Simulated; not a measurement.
Born–Oppenheimer molecular dynamics of Cl2H3NSi (7 atoms, charge 0, multiplicity 1). It goes on from the last frame of an earlier run, with new velocities.

Computed with RKS PBE0-D4/6-31G.

```yaml
ensemble: NVT, Nosé–Hoover chain
time_step: 0.25 fs
steps_asked: 320
set_temperature: 500 K
thermostat: time constant 100 fs, chain length 3 (defaults)
seed: 146391
```

Frames 0.5 fs apart, positions in Å, forces in eV/Å.

Velocities at 35.0 fs (Å/ps):

```
N 2.47 -2.73 0.81
Si 0.16 1.08 -1.82
Cl -1.47 0.36 -0.54
Cl 0.24 0.20 1.57
H -12.82 14.70 22.22
H 2.56 -26.18 -3.58
H 14.91 -0.45 -15.41
```

```xyz
7
Properties=species:S:1:pos:R:3:forces:R:3 time_fs=35.0 energy_less_start_eV=0.200 T=206
N -0.211 1.120 -0.213 -0.85 0.46 0.51
Si 0.168 -0.557 0.035 1.22 -1.01 -1.68
Cl 0.908 -1.181 1.988 -0.28 0.22 -0.08
Cl -1.508 -1.819 -0.552 -0.25 0.08 0.39
H 0.361 1.699 -0.848 -0.79 -0.38 0.80
H -1.071 1.524 0.239 1.64 -0.28 -0.97
H 1.224 -1.130 -1.008 -0.69 0.92 1.04
7
Properties=species:S:1:pos:R:3:forces:R:3 time_fs=35.5 energy_less_start_eV=0.188 T=223
N -0.210 1.119 -0.213 -0.85 0.27 0.58
Si 0.168 -0.557 0.034 1.34 -1.09 -1.75
Cl 0.907 -1.180 1.988 -0.28 0.22 -0.08
Cl -1.508 -1.819 -0.551 -0.25 0.08 0.39
H 0.354 1.706 -0.836 -0.60 -0.27 0.61
H -1.068 1.511 0.236 1.40 -0.14 -0.85
H 1.230 -1.129 -1.015 -0.75 0.93 1.09
7
Properties=species:S:1:pos:R:3:forces:R:3 time_fs=36.0 energy_less_start_eV=0.170 T=252
N -0.209 1.117 -0.212 -0.77 -0.03 0.63
Si 0.168 -0.556 0.033 1.42 -1.14 -1.78
Cl 0.906 -1.180 1.988 -0.29 0.22 -0.09
Cl -1.508 -1.819 -0.551 -0.25 0.09 0.38
H 0.345 1.712 -0.823 -0.36 -0.11 0.37
H -1.061 1.497 0.231 1.03 0.05 -0.64
H 1.235 -1.126 -1.018 -0.79 0.93 1.13
7
Properties=species:S:1:pos:R:3:forces:R:3 time_fs=36.5 energy_less_start_eV=0.152 T=280
N -0.208 1.116 -0.212 -0.60 -0.42 0.65
Si 0.168 -0.556 0.032 1.48 -1.17 -1.79
Cl 0.906 -1.180 1.987 -0.29 0.22 -0.10
Cl -1.508 -1.819 -0.550 -0.24 0.10 0.38
H 0.336 1.718 -0.808 -0.08 0.09 0.10
H -1.052 1.484 0.225 0.52 0.28 -0.37
H 1.238 -1.121 -1.020 -0.79 0.91 1.13
7
Properties=species:S:1:pos:R:3:forces:R:3 time_fs=37.0 energy_less_start_eV=0.141 T=298
N -0.207 1.115 -0.211 -0.33 -0.84 0.61
Si 0.169 -0.556 0.030 1.51 -1.19 -1.77
Cl 0.905 -1.180 1.987 -0.29 0.22 -0.10
Cl -1.508 -1.819 -0.549 -0.23 0.10 0.37
H 0.326 1.724 -0.794 0.21 0.30 -0.18
H -1.042 1.470 0.217 -0.09 0.53 -0.05
H 1.239 -1.113 -1.018 -0.78 0.88 1.11
7
Properties=species:S:1:pos:R:3:forces:R:3 time_fs=37.5 energy_less_start_eV=0.139 T=302
N -0.206 1.113 -0.210 0.01 -1.25 0.53
Si 0.169 -0.556 0.029 1.50 -1.18 -1.72
Cl 0.904 -1.179 1.987 -0.29 0.22 -0.11
Cl -1.508 -1.819 -0.548 -0.23 0.11 0.37
H 0.317 1.731 -0.779 0.47 0.49 -0.42
H -1.032 1.459 0.210 -0.74 0.78 0.30
H 1.238 -1.104 -1.014 -0.73 0.83 1.05
7
Properties=species:S:1:pos:R:3:forces:R:3 time_fs=38.0 energy_less_start_eV=0.140 T=300
N -0.205 1.111 -0.209 0.35 -1.55 0.40
Si 0.170 -0.556 0.027 1.47 -1.16 -1.63
Cl 0.903 -1.179 1.986 -0.29 0.22 -0.12
Cl -1.508 -1.819 -0.547 -0.22 0.11 0.36
H 0.308 1.739 -0.766 0.68 0.63 -0.60
H -1.024 1.449 0.203 -1.34 0.99 0.61
H 1.236 -1.092 -1.007 -0.65 0.76 0.97
7
Properties=species:S:1:pos:R:3:forces:R:3 time_fs=38.5 energy_less_start_eV=0.137 T=306
N -0.205 1.109 -0.208 0.61 -1.68 0.27
Si 0.171 -0.556 0.025 1.39 -1.12 -1.51
Cl 0.902 -1.179 1.986 -0.29 0.22 -0.12
Cl -1.508 -1.818 -0.546 -0.21 0.12 0.36
H 0.302 1.749 -0.754 0.80 0.67 -0.68
H -1.019 1.442 0.198 -1.78 1.13 0.84
H 1.232 -1.079 -0.998 -0.54 0.67 0.85
7
Properties=species:S:1:pos:R:3:forces:R:3 time_fs=39.0 energy_less_start_eV=0.120 T=332
N -0.204 1.107 -0.207 0.71 -1.58 0.16
Si 0.172 -0.556 0.023 1.28 -1.06 -1.35
Cl 0.901 -1.179 1.986 -0.29 0.21 -0.13
Cl -1.508 -1.818 -0.545 -0.20 0.12 0.35
H 0.297 1.760 -0.744 0.83 0.59 -0.66
H -1.018 1.437 0.194 -1.94 1.14 0.93
H 1.226 -1.064 -0.987 -0.39 0.57 0.70
7
Properties=species:S:1:pos:R:3:forces:R:3 time_fs=39.5 energy_less_start_eV=0.090 T=379
N -0.203 1.105 -0.206 0.60 -1.24 0.11
Si 0.173 -0.556 0.021 1.12 -0.99 -1.14
Cl 0.900 -1.178 1.985 -0.29 0.21 -0.13
Cl -1.508 -1.818 -0.544 -0.18 0.12 0.34
H 0.294 1.773 -0.735 0.76 0.41 -0.54
H -1.022 1.435 0.193 -1.80 1.04 0.86
H 1.220 -1.047 -0.974 -0.20 0.45 0.50
7
Properties=species:S:1:pos:R:3:forces:R:3 time_fs=40.0 energy_less_start_eV=0.056 T=432
N -0.202 1.102 -0.205 0.29 -0.69 0.12
Si 0.174 -0.557 0.019 0.92 -0.90 -0.90
Cl 0.899 -1.178 1.985 -0.29 0.20 -0.14
Cl -1.508 -1.818 -0.543 -0.17 0.12 0.33
H 0.294 1.786 -0.728 0.62 0.14 -0.36
H -1.030 1.435 0.194 -1.39 0.82 0.67
H 1.213 -1.030 -0.961 0.02 0.31 0.28
7
Properties=species:S:1:pos:R:3:forces:R:3 time_fs=40.5 energy_less_start_eV=0.032 T=470
N -0.200 1.099 -0.204 -0.16 -0.03 0.17
Si 0.176 -0.557 0.016 0.68 -0.80 -0.62
Cl 0.899 -1.178 1.985 -0.29 0.19 -0.14
Cl -1.508 -1.818 -0.542 -0.15 0.13 0.32
H 0.294 1.800 -0.721 0.44 -0.18 -0.15
H -1.041 1.437 0.197 -0.81 0.54 0.40
H 1.206 -1.011 -0.946 0.29 0.16 0.02
```

Of the whole run (80 fs, mean temperature of the second half 407 K): The conserved energy stayed within 0.1 meV per atom of its start (net change 0.091 meV per atom), so the integration is sound. The mean temperature of the second half is 19 % below the set value. A run of 0.08 ps of so small a system gives no equilibrium averages. Limits of this set-up: no polarisation functions.

The run took 18 min on 1 thread of Intel(R) Xeon(R) Platinum 8259CL CPU @ 2.50GHz (Skylake/Cascade Lake), on a shared host, peak memory 0.13 GiB.
